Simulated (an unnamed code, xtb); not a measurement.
One start relaxed at several levels (xtb for GFN2-xTB, else the unnamed code in def2-TZVP; the unnamed code runs restricted): diboron tetrafluoride (intended: SMILES FB(F)B(F)F), every atom displaced at random, sigma 0.10 A.

```xyz
6

F      1.2623    -0.8461     1.1803
B      0.0711    -0.7288     0.5097
F     -1.0954    -1.4061     0.8049
B      0.0331     0.6811    -0.5876
F      0.6112     0.7124    -1.6533
F     -0.8825     1.5875    -0.2540
```
Charge 0, spin multiplicity 1.

Bonds are judged by distance (1.2 times the sum of covalent radii, 1.32 for bridging hydrogen, 1.5 where pieces are held stiffly; atoms across a flat four-ring of two O, N, S or halogen bridges, and doubly bridged s-block atoms, are not joined).

```csv
level,first stationary point,lowering from it (kcal/mol),final structure,point group,B–B bonds (Å),B–F bonds (Å),lowest mode (cm⁻¹),"rough cost (core-s, shared machine)"
GFN2-xTB,minimum,0.0,same bonds,D2d,1.718,1.316,26,-
PBE,very flat minimum (lowest mode 10 cm⁻¹; its symmetry is not resolved),0.0,same bonds,D2,1.722,1.332,10,100
B3LYP (VWN5),very flat minimum (lowest mode 13 cm⁻¹; its symmetry is not resolved),0.0,same bonds,D2d,___,___,13,200
```

**Question.** Estimate the withheld B3LYP (VWN5) entries.

**Answer.** 
- B3LYP (VWN5), B–B bonds (Å): 1.720
- B3LYP (VWN5), B–F bonds (Å): 1.323
